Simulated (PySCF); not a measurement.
PySCF input for Ga(F)(OH)2(OH2) (FGaH4O3), SMILES O.[OH][Ga]([OH])[F] (of its parts, which are bonded in the computed structure), neutral, multiplicity 1, ωB97X-D3(BJ)/def2-SVP. Geometry optimised at ωB97X-D3(BJ)/def2-SVP. The structure was generated by enumeration; whether it is a known compound was not checked. One conformer was computed; it need not be the lowest.

```python
import numpy as np
from pyscf import gto, scf, dft, df
from pyscf.hessian import thermo

mol = gto.M(
    atom='''
    Ga    0.14747342   -0.11760077   -0.12501863
    F     1.23401643    1.20903335    0.33491232
    O     0.64891862   -1.78589253    0.24329967
    H     1.41267546   -1.83957053    0.82756538
    O    -1.03150693    0.21489920   -1.43809811
    H    -1.10751615   -0.46891039   -2.11058270
    O    -1.26326799    0.65789840    1.20901746
    H    -1.95584938    0.87568527    0.56029031
    H    -0.86028334    1.50187875    1.47034141
    ''',
    basis='def2-SVP',
    charge=0,
    spin=0,
    max_memory=1600,
    verbose=3,
)
mf = dft.RKS(mol, xc='wb97x-d3bj').density_fit(auxbasis='def2-universal-jkfit')
mf.grids.level = 3
mf.conv_tol = 1e-11
mf.max_cycle = 100
mf.kernel()

# [left out here: the lines that compute and print the analytic Hessian (its translational invariance restored by hand, since the grid's response is missing), thermochemistry and intensities]
```

It prints:

```
converged SCF energy = -2252.40483776699

WARN: DFTD3 does not support analytical Hessian, using finite difference


WARN: Mole.unit (angstrom) is changed to Bohr

Mode                                 0                   1                   2
Irrep
Freq [cm^-1]                       98.1442            130.0399            166.4657
Reduced mass [au]                   4.2545              6.0801              3.3409
Force const [Dyne/A]                0.0241              0.0606              0.0545
Char temp [K]                     141.2076            187.0985            239.5071
Normal mode                   x     y     z       x     y     z       x     y     z
       0  Ga                 0.02  0.01  0.02   -0.01 -0.02  0.01    0.03  0.01  0.02
       1   F                 0.08 -0.02 -0.06   -0.02 -0.03  0.07   -0.03  0.06  0.00
       2   O                -0.01 -0.00 -0.01    0.10 -0.01 -0.09   -0.09 -0.05 -0.12
       3   H                 0.03 -0.03 -0.06    0.12  0.02 -0.11   -0.19 -0.22  0.00
       4   O                -0.06  0.02  0.09   -0.05 -0.03  0.04    0.02 -0.09  0.00
       5   H                -0.04  0.09  0.02    0.04  0.05 -0.05   -0.15 -0.29  0.23
       6   O                -0.10 -0.04 -0.09   -0.00  0.13 -0.06    0.00  0.03  0.01
       7   H                 0.00 -0.16 -0.25    0.05  0.14 -0.12    0.01 -0.06 -0.04
       8   H                -0.30  0.02 -0.01    0.09  0.12 -0.15   -0.05  0.07 -0.06
Mode                                 3                   4                   5
Irrep
Freq [cm^-1]                      186.0097            224.3190            228.2336
Reduced mass [au]                   6.9354              4.9928              1.2513
Force const [Dyne/A]                0.1414              0.1480              0.0384
Char temp [K]                     267.6266            322.7451            328.3774
Normal mode                   x     y     z       x     y     z       x     y     z
       0  Ga                -0.01  0.04 -0.02    0.04 -0.00 -0.05   -0.01  0.01  0.02
       1   F                 0.09 -0.08  0.07   -0.04  0.02  0.09    0.01  0.02 -0.03
       2   O                -0.00  0.05 -0.00   -0.05 -0.00  0.06   -0.04 -0.01 -0.04
       3   H                 0.04  0.07 -0.06   -0.20 -0.01  0.26   -0.06 -0.07 -0.02
       4   O                -0.04 -0.12 -0.04   -0.10 -0.01  0.07    0.00 -0.06  0.00
       5   H                 0.04 -0.22  0.05    0.01  0.14 -0.10    0.62  0.33 -0.46
       6   O                -0.00 -0.01  0.02    0.04 -0.01 -0.03    0.04 -0.01  0.00
       7   H                -0.09 -0.02  0.11    0.02 -0.07 -0.04   -0.13 -0.14  0.14
       8   H                -0.08 -0.01  0.11    0.04  0.02 -0.12   -0.02  0.06 -0.12
Mode                                 6                   7                   8
Irrep
Freq [cm^-1]                      274.1382            340.4385            353.8844
Reduced mass [au]                   1.2814              1.3154              3.0345
Force const [Dyne/A]                0.0567              0.0898              0.2239
Char temp [K]                     394.4239            489.8151            509.1608
Normal mode                   x     y     z       x     y     z       x     y     z
       0  Ga                -0.01 -0.00  0.00    0.01 -0.01 -0.02    0.03 -0.01 -0.03
       1   F                 0.03 -0.03 -0.03   -0.00 -0.02  0.01   -0.01  0.00 -0.01
       2   O                 0.07  0.01 -0.05    0.00 -0.00  0.02   -0.01 -0.02 -0.00
       3   H                -0.50  0.04  0.70    0.14  0.03 -0.16    0.01 -0.04 -0.02
       4   O                 0.01  0.01 -0.01    0.02  0.03 -0.01   -0.00 -0.03  0.02
       5   H                -0.03 -0.01  0.02   -0.06 -0.03  0.06    0.17  0.09 -0.12
       6   O                -0.02  0.01  0.03   -0.04  0.05  0.08   -0.14  0.07  0.10
       7   H                -0.05 -0.08  0.04   -0.28 -0.47  0.17   -0.02  0.32  0.07
       8   H                -0.07  0.06 -0.05   -0.22  0.31 -0.47   -0.05 -0.06  0.35
Mode                                 9                  10                  11
Irrep
Freq [cm^-1]                      621.2016            649.7387            687.8424
Reduced mass [au]                   1.3211              7.6822              1.6526
Force const [Dyne/A]                0.3004              1.9108              0.4607
Char temp [K]                     893.7708            934.8294            989.6520
Normal mode                   x     y     z       x     y     z       x     y     z
       0  Ga                 0.01  0.00  0.00   -0.01 -0.01  0.00   -0.01 -0.00 -0.01
       1   F                -0.05 -0.02 -0.00    0.11  0.12  0.04    0.01  0.01 -0.01
       2   O                 0.02 -0.05  0.01    0.03 -0.10  0.02   -0.01  0.03 -0.01
       3   H                 0.01  0.02  0.02    0.02 -0.05  0.04   -0.03 -0.04  0.00
       4   O                -0.00  0.02 -0.00   -0.07  0.02 -0.07    0.07 -0.01  0.11
       5   H                -0.03 -0.01  0.02   -0.07 -0.03 -0.03   -0.03 -0.03  0.15
       6   O                 0.07  0.04 -0.06   -0.02  0.00 -0.01   -0.03 -0.02 -0.07
       7   H                -0.25 -0.08  0.27   -0.17  0.06  0.18   -0.45  0.19  0.48
       8   H                -0.54  0.13  0.54    0.05 -0.03 -0.01    0.23 -0.12 -0.11
Mode                                12                  13                  14
Irrep
Freq [cm^-1]                      722.3315            746.1609            803.5711
Reduced mass [au]                   3.6271              9.1652              1.1076
Force const [Dyne/A]                1.1150              3.0065              0.4214
Char temp [K]                    1039.2742           1073.5595           1156.1599
Normal mode                   x     y     z       x     y     z       x     y     z
       0  Ga                 0.04  0.03  0.03    0.02 -0.05  0.02    0.00 -0.01 -0.00
       1   F                -0.07 -0.09 -0.03    0.01  0.02  0.01   -0.00  0.01 -0.00
       2   O                 0.02 -0.05  0.02   -0.04  0.17 -0.03   -0.02 -0.01 -0.01
       3   H                 0.01 -0.16  0.03   -0.06 -0.10 -0.05   -0.01  0.45  0.02
       4   O                -0.09  0.03 -0.08   -0.06  0.02 -0.07   -0.03  0.05  0.01
       5   H                 0.05 -0.08  0.01   -0.05 -0.01 -0.05    0.62 -0.41  0.38
       6   O                -0.02 -0.01 -0.02    0.00  0.01 -0.01    0.00 -0.00 -0.01
       7   H                -0.18  0.14  0.21   -0.12  0.03  0.14    0.03  0.01 -0.03
       8   H                 0.27 -0.10 -0.17   -0.04 -0.01  0.07    0.01 -0.01 -0.00
Mode                                15                  16                  17
Irrep
Freq [cm^-1]                      827.4434           1609.6725           3759.1858
Reduced mass [au]                   1.1409              1.0785              1.0473
Force const [Dyne/A]                0.4602              1.6465              8.7198
Char temp [K]                    1190.5069           2315.9604           5408.6314
Normal mode                   x     y     z       x     y     z       x     y     z
       0  Ga                 0.02 -0.00  0.02    0.00 -0.00 -0.00   -0.00  0.00  0.00
       1   F                -0.01 -0.00 -0.01   -0.00 -0.00 -0.00    0.00  0.00 -0.00
       2   O                -0.04 -0.02 -0.03   -0.00  0.00  0.00   -0.00 -0.00 -0.00
       3   H                 0.00  0.81  0.01   -0.00  0.00  0.00    0.00 -0.00  0.00
       4   O                 0.00 -0.03 -0.02    0.00  0.00 -0.00   -0.00 -0.00 -0.00
       5   H                -0.33  0.20 -0.20   -0.00  0.00 -0.00   -0.00  0.00  0.00
       6   O                -0.01 -0.00 -0.00   -0.02  0.06 -0.01   -0.02  0.04 -0.02
       7   H                -0.07  0.05  0.08   -0.13 -0.67 -0.10    0.60 -0.16  0.53
       8   H                 0.07 -0.03 -0.03    0.46 -0.32  0.38   -0.23 -0.45 -0.16
Mode                                18                  19                  20
Irrep
Freq [cm^-1]                     3856.9727           3923.6801           3938.4482
Reduced mass [au]                   1.0809              1.0669              1.0671
Force const [Dyne/A]                9.4737              9.6777              9.7525
Char temp [K]                    5549.3250           5645.3021           5666.5501
Normal mode                   x     y     z       x     y     z       x     y     z
       0  Ga                 0.00  0.00  0.00   -0.00 -0.00 -0.00    0.00 -0.00  0.00
       1   F                -0.00 -0.00 -0.00   -0.00 -0.00 -0.00    0.00  0.00  0.00
       2   O                 0.00 -0.00  0.00   -0.05  0.01 -0.04    0.00 -0.00  0.00
       3   H                -0.00  0.00 -0.00    0.76 -0.07  0.59   -0.02  0.00 -0.02
       4   O                -0.00 -0.00 -0.00   -0.00 -0.00 -0.00   -0.01 -0.04 -0.04
       5   H                 0.00  0.01  0.01    0.00  0.02  0.02    0.09  0.68  0.68
       6   O                -0.04 -0.04 -0.04    0.00 -0.00 -0.00    0.00  0.00  0.00
       7   H                 0.37 -0.12  0.33   -0.00  0.00 -0.00   -0.01  0.00 -0.01
       8   H                 0.33  0.70  0.23    0.00  0.00  0.00   -0.00 -0.01 -0.00
temperature 298.1500 [K]
pressure 101325.00 [Pa]
Rotational constants [GHz] 3.48808 3.11912 2.62196
Symmetry number 1
Zero-point energy (ZPE) 0.05501 [Eh]   144436.651 [J/mol]
                           tot       elec      trans        rot        vib
Entropy [J/mol/K]       370.395      0.000    170.443    112.232     87.720
Cv [J/mol/K]            115.747      0.000     12.472     12.472     90.803
Cp [J/mol/K]            124.061      0.000     20.786     12.472     90.803
Internal energy [J/mol]                      3718.434   3718.434 159114.717
Internal energy [Eh]   -2252.34140  -2252.40484
Enthalpy [J/mol]                             6197.391   3718.434 159114.717
Enthalpy [Eh]          -2252.34046
Gibbs free energy [J/mol]                  -44620.227 -29743.548 132960.918
Gibbs free energy [Eh] -2252.38252
static polarisability / bohr^3: [[30.466 -2.541  3.329]
 [-2.539 31.937  1.262]
 [ 3.329  1.262 29.691]]
largest difference of analytic and finite-field dipole derivatives / e: 0.0005214827528581267
mode   freq/cm-1   IR/(km/mol)   Raman/(A^4/amu)   depolarisation
   1       98.14         2.884             0.119            0.698
   2      130.04        15.926             0.459            0.736
   3      166.47        31.998             1.334            0.746
   4      186.01        34.737             0.800            0.710
   5      224.32        59.099             0.373            0.725
   6      228.23        25.333             0.724            0.737
   7      274.14       144.823             0.495            0.748
   8      340.44        85.057             1.431            0.649
   9      353.88        48.537             0.558            0.329
  10      621.20       287.771             0.938            0.666
  11      649.74        37.054             7.870            0.058
  12      687.84        59.149             4.656            0.338
  13      722.33        96.614             2.180            0.460
  14      746.16       144.257             1.483            0.394
  15      803.57        77.055             0.924            0.710
  16      827.44       113.804             2.256            0.713
  17     1609.67        83.201             3.540            0.737
  18     3759.19        79.727            45.156            0.064
  19     3856.97       179.246            20.852            0.635
  20     3923.68        65.758            92.058            0.269
  21     3938.45        64.240            91.271            0.247
max |gradient| / (hartree/bohr): 0.00010451095983361329
APT charges: [ 1.7738 -0.6843 -0.8186  0.2659 -0.8434  0.2712 -0.6605  0.3559  0.34  ]
```

The run converged.
